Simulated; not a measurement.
Polarisabilities and homonuclear dispersion coefficients (atomic units). All-electron calculation, non-relativistic Kohn-Sham, LDA (Slater exchange, Perdew-Wang correlation), spin-polarised, spherical densities, point nucleus; open shells are filled with parallel spins first. Program: a radial shooting solver on a logarithmic mesh with Libxc functionals. Response by self-consistent Sternheimer equations with the Hartree and adiabatic LDA kernel. "Uncoupled" leaves out the induced potential. Quadrupole and octupole values are given only where no p, d or f shell is open. The Sternheimer factor gamma scales a distant field gradient at the nucleus by 1 - gamma.

species  configuration  alpha1 (bohr^3)  alpha1, uncoupled  alpha2 (bohr^5)  alpha3 (bohr^7)      C6     C8  Sternheimer gamma
Mg+           [Ne] 3s1            30.58              35.58            164.7             1712   126.1   4366              -2.17
Al2+          [Ne] 3s1            12.61              14.88            37.50            216.0   32.60  641.8              -1.76
Si3+          [Ne] 3s1            6.635              7.872            12.73            47.38   12.07  156.7              -1.43
P4+           [Ne] 3s1            3.982              4.735            5.368            14.03   5.431  50.38              -1.19
S5+           [Ne] 3s1            2.598              3.091            2.599            5.031   2.769  19.33              -1.02
Cl6+          [Ne] 3s1            1.797              2.138            1.386            2.065   1.542  8.398             -0.883
Ar7+          [Ne] 3s1            1.299              1.544           0.7951           0.9376  0.9173  4.006             -0.778
K8+           [Ne] 3s1           0.9707              1.153           0.4826           0.4606  0.5746  2.056             -0.694

Cost: 8 timed runs behind this needed 0.53 to 0.56 s of wall time each (median 0.54 s), on one thread (processor not recorded).
